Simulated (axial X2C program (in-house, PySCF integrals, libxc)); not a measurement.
# Spin–orbit effects down a group: molecules with Na, CCSD

Calculated with an axial X2C code built on PySCF integrals, spin-free (one-electron X2C) or two-component (2c: spin–orbit coupling with atomic mean-field Coulomb and Gaunt terms, which also bring small scalar terms), in Dyall basis sets with cores contracted in-house; open shells are unrestricted.

Basis sets: Cs dyall-cv3z, Fr dyall-cv3z, K dyall-cv3z, Li dyall-cv3z, Na dyall-cv3z, Rb dyall-cv3z. Frozen shells (counts by l): LiNa Na 1s, Li 1s, 10 electrons correlated; NaK K 2s1p, Na 2s1p, 10 electrons correlated; NaRb Rb 3s2p1d, Na 2s1p, 10 electrons correlated; NaCs Cs 4s3p2d, Na 2s1p, 10 electrons correlated; NaFr Fr 5s4p3d1f, Na 1s, 18 electrons correlated. Coupled cluster in natural virtuals with an MP2 remainder. Where the outer core of a metal is frozen, bonds come out longer and ionisation energies lower. Frozen cores can differ along the series, which adds to the trend.

| molecule | spin-free state | Re (Å) | ωe (cm⁻¹) | De (eV) | 2c state | Re 2c (Å) | ωe 2c (cm⁻¹) | De 2c (eV) |
| --- | --- | --- | --- | --- | --- | --- | --- | --- |
| LiNa | M_S = 0, Λ = 0 | 2.910 | 254.8 | 0.85 | Ω = 0 | 2.910 | 254.8 | 0.85 |
| NaK | M_S = 0, Λ = 0 | 3.563 | 122.2 | 0.61 | Ω = 0 | 3.563 | 122.2 | 0.61 |
| NaRb | M_S = 0, Λ = 0 | 3.715 | 105.5 | 0.58 | Ω = 0 | 3.715 | 105.4 | 0.57 |
| NaCs | M_S = 0, Λ = 0 | 3.938 | 97.0 | 0.56 | Ω = 0 | 3.937 | 97.1 | 0.56 |
| NaFr | M_S = 0, Λ = 0 | 3.889 | 97.1 | 0.51 | Ω = 0 | 3.876 | 97.1 | 0.52 |

Each entry is the lowest single determinant of a limited PBE0 search at one distance. De goes to single-determinant-based atoms at the same level (for ions the charge split of lowest energy) and is withheld (n/a) where an atom does not fit its ground term or J level. Main or longest-lived isotopes.

Timing: 10 timed runs behind this (inputs of 2 atoms) took 15 s to 3.1 min of wall time each (median 21 s), on 1 to 2 threads of various AMD EPYC, Arm Neoverse and Intel Xeon processors. The hosts were shared with other jobs, which can slow a run.
